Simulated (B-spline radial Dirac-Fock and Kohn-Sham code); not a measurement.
**Form factor and incoherent scattering function of Rf²⁺**

System: rutherfordium as Rf²⁺, configuration [Rn] 5f14 7s2 (predicted ground configuration).

These are calculated numbers from an atomic code on a B-spline grid; the model is configuration-average Dirac-Fock orbitals. f₀ is the Fourier transform of the spherical electron density, S the Waller-Hartree incoherent function, and s = sin θ/λ.

```
s (Å⁻¹)       f₀       S
      0  102.000   0.000
   0.06  100.420   1.884
   0.07   99.882   2.467
   0.09   98.621   3.737
   0.11   97.159   5.071
   0.14   94.695   7.078
   0.18   91.107   9.669
   0.22   87.363  12.121
   0.27   82.637  14.959
   0.33   77.085  18.102
   0.42   69.372  22.554
   0.51   62.704  26.715
   0.64   54.932  32.154
   0.79   48.093  37.822
   0.98   41.582  44.124
   1.22   35.404  50.953
   1.51   29.548  57.664
   1.88   23.535  63.808
   2.33   18.270  69.370
   2.89   14.544  75.142
   3.58   12.084  80.833
   4.45    9.619  85.763
   5.52    7.130  89.674
```

f₀ starts at the number of electrons, 102, and has fallen to half at s ≈ 0.73 Å⁻¹. The sum of ⟨r²⟩ over the electrons is 62.20 bohr².
